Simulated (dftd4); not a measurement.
H2Cl4Ga2, singlet, at the geometry of the source list; D4 for r2scan (dftd4 4.2.0).

Here is a job for dftd4.
```
$ dftd4 mol.xyz --func r2scan --charge 0 --json dftd4.json --noedisp --property

# file mol.xyz
8

Ga     1.33180000     0.00000000    -0.00000000
Ga    -1.33180000     0.00000000     0.00000000
H      0.00000000     1.28520000    -0.00000000
Cl     2.20760000    -0.00000000     1.86910000
Cl     2.20760000    -0.00000000    -1.86910000
H      0.00000000    -1.28520000    -0.00000000
Cl    -2.20760000    -0.00000000     1.86910000
Cl    -2.20760000    -0.00000000    -1.86910000
```

Output, abridged:

```
                    ____  _____ _____     ____  _  _
      -------------|  _ \|  ___|_   _|---|  _ \| || |------------
     |             | | | | |_    | | ___ | | | | || |_           |
     |             | |_| |  _|   | ||___|| |_| |__   _|          |
     |             |____/|_|     |_|     |____/   |_|            |
     |             ===================================           |
     |            E. Caldeweyher, S. Ehlert & S. Grimme          |
     |          Mulliken Center for Theoretical Chemistry        |
     |                    University of Bonn                     |
      -----------------------------------------------------------

Rational (Becke-Johnson) damping: r2scan-D4-ATM
---------------------
  s6         1.0000
  s8         0.6019
  s9         1.0000
  a1         0.5156
  a2         5.7734
 alp        16.0000
--------------------

Atomic data, radii in Ångström:
------------------------------------------------------
   Z          R(cov)      r4/r2   hardness         EN
------------------------------------------------------
  31 Ga       1.4933     3.2394     0.3076     1.8100
   1 H        0.4267     1.0622     0.4726     2.2000
  17 Cl       1.3200     1.9735     0.4312     3.1600
------------------------------------------------------

Atomic reference systems (in atomic units):
----------------------------------------------------------------------------
   Z        #      CN     q+Z       C6(AA)   #      CN     q+Z       C6(AA)
----------------------------------------------------------------------------
  31 Ga     1  0.0000 31.0000     493.8971   2  0.8882 31.0287     423.7069
            3  1.7872 31.0451     253.8416
   1 H      1  0.0000  1.0000       7.6362   2  0.8942  1.0000       3.0374
  17 Cl     1  0.0000 17.0000      92.6806   2  0.8444 16.8495     101.8771
----------------------------------------------------------------------------

Atomic properties (in atomic units):
----------------------------------------------------------------------------
     #    Z              CN          q      C6(AA)        C8(AA)   alpha(0)
----------------------------------------------------------------------------
     1   31 Ga       3.6445     0.3091    246.0416    27659.5439    34.3497
     2   31 Ga       3.6445     0.3091    246.0416    27659.5439    34.3497
     3    1 H        1.1999     0.0329      2.5292       30.5744     2.4830
     4   17 Cl       0.7935    -0.1710    102.4088     4272.8604    15.4683
     5   17 Cl       0.7935    -0.1710    102.4088     4272.8604    15.4683
     6    1 H        1.1999     0.0329      2.5292       30.5744     2.4830
     7   17 Cl       0.7935    -0.1710    102.4088     4272.8604    15.4683
     8   17 Cl       0.7935    -0.1710    102.4088     4272.8604    15.4683
----------------------------------------------------------------------------

Molecular properties (in atomic units):
----------------------------------------
 molecular C6                5510.2717
 molecular C8              358272.3977
----------------------------------------

Dispersion energy:      -3.2408229627004E-03 Eh

[Info] JSON dump of results written to 'dftd4.json'
```
